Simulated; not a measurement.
A set of 12 reactions (ligand exchange), with CCSD(T)/CBS values in kJ/mol:

```
                                                                        reaction      ΔE
                                      `B[SiH](O)OC` + H–F → `B[SiH](O)F` + CH₃OH   -37.1
                            `C[Si](N)(O)[SiH3]` + CH₃OH → `CO[Si](C)(N)O` + SiH₄  -129.2
             `[CH3][Ta]([NH2])(=[O])[F]` + H–F → `[CH3][Ta](=[O])([F])[F]` + NH₃   -68.7
                                  `[Cl][GeH2][Br]` + H–F → `[F][GeH2][Br]` + HCl    16.1
                    `[Cl][Al]1[CH2][SiH2]1` + H–F → `[F][Al]1[CH2][SiH2]1` + HCl   -14.3
                                       `BS[SiH2]BC` + `BS` → `BSBC` + `BS[SiH3]`   -86.6
                              `C[CH](Cl)[GeH3]` + `NBS` → `NB[S][GeH3]` + `CCCl`   -65.1
                      `N[SiH]([SiH3])CCl` + H₂Se → `N[SiH]([SiH3])[SeH]` + `CCl`   -73.4
                                           `NC[SiH2]N` + PH₃ → `NC[SiH2]P` + NH₃    27.2
                           `CO[SiH](F)O[SiH3]` + H₂S → `CO[SiH](F)S` + `O[SiH3]`    78.6
`C[O][Hf]([NH2])([OH])[OH]` + `O[SiH3]` → `C[O][Hf]([NH2])([OH])[O][SiH3]` + H₂O   -37.1
                                `CS[SiH](N)F` + `CNC` → `CN(C)[SiH](N)F` + CH₃SH    -8.4
```

Calculated with an electronic-structure code (gas phase, PBE0-D4/def2-TZVP geometries, no zero-point term in ΔE). CBS: MP2 limit from def2 TZ/QZ plus the TZ coupled-cluster correction, frozen cores. This one scheme is used for every species. Functionals use def2-TZVPP. B3LYP here is the variant with VWN-RPA as its local correlation; programs differ in this. def2 core potentials past Kr. For Br, Ge, Hf, Se, Ta outer-core shells are correlated without core-valence functions, which leaves a few kJ/mol of doubt a bond. Scalar relativity is left out up to krypton. Each species was taken in one conformer, which may not be the lowest.

Give the mean, mean absolute and largest difference (level minus CCSD(T)/CBS, kJ/mol) for: PBE-D4, ωB97X-V, ωB97M-V, B2PLYP, B3LYP, MP2/def2-TZVPP, SCS-MP2/def2-TZVPP, CCSD/def2-TZVPP, CCSD(T)/def2-TZVPP, HF/def2-QZVPP, MP2/def2-QZVPP, SCS-MP2/def2-QZVPP, HF/CBS(def2), MP2/CBS(def2). (An estimate is asked.)

The program gave:
| level | mean | mean absolute | largest |
| --- | --- | --- | --- |
| PBE-D4 | 0.3 | 8.4 | 24.1 |
| ωB97X-V | -1.9 | 4.4 | -14.5 |
| ωB97M-V | -1.7 | 4.2 | -11.3 |
| B2PLYP | -2.8 | 4.8 | -11.7 |
| B3LYP | -3.1 | 6.3 | -16.6 |
| MP2/def2-TZVPP | -1.2 | 2.7 | -8.0 |
| SCS-MP2/def2-TZVPP | -2.2 | 4.3 | -10.0 |
| CCSD/def2-TZVPP | -1.1 | 3.7 | 6.3 |
| CCSD(T)/def2-TZVPP | -0.7 | 2.4 | -4.8 |
| HF/def2-QZVPP | -5.7 | 12.8 | -23.3 |
| MP2/def2-QZVPP | -1.0 | 2.7 | -8.4 |
| SCS-MP2/def2-QZVPP | -2.0 | 3.6 | -8.6 |
| HF/CBS(def2) | -5.7 | 12.9 | -23.4 |
| MP2/CBS(def2) | -0.5 | 3.4 | -8.6 |

The largest T1 diagnostic in the set is 0.020, for `[CH3][Ta](=[O])([F])[F]` (customary mark 0.02).

CCSD(T)/CBS is a level of theory with its own doubt, and the functionals carry their triple-zeta basis error, so these figures describe this set and don't rank the functionals.

Wall times of runs on species here (2 to 16 atoms): PBE-D4/def2-TZVPP single point (41 runs), 0.2 to 5.5 s each on 2 to 4 threads, plus one NVIDIA H100 GPU for 6 of the runs; B97M-V/def2-TZVPP single point (30 runs), 0.45 to 15 s each on 2 to 4 threads, plus one NVIDIA H100 GPU for 2 of the runs; wB97M-V/def2-TZVPP single point (41 runs), 0.55 to 24 s each on 2 to 4 threads, plus one NVIDIA H100 GPU for 6 of the runs; CCSD(T)/def2-QZVPP single point (12 runs), 0.75 to 87 s each on 2 to 4 threads; PBE0-D4/def2-TZVP relaxation (41 runs), 0.6 s to 2.1 min each on 2 to 4 threads, plus one NVIDIA H100 GPU for 7 of the runs; PBE0-D4/def2-TZVP vibrational analysis (30 runs), 0.8 s to 3.9 min each on 2 to 4 threads, plus one NVIDIA H100 GPU for 3 of the runs. They ran on various AMD EPYC, Arm Neoverse and Intel Xeon processors (where recorded). Some hosts and some GPUs were shared, so the times are rough. The program was a development build.
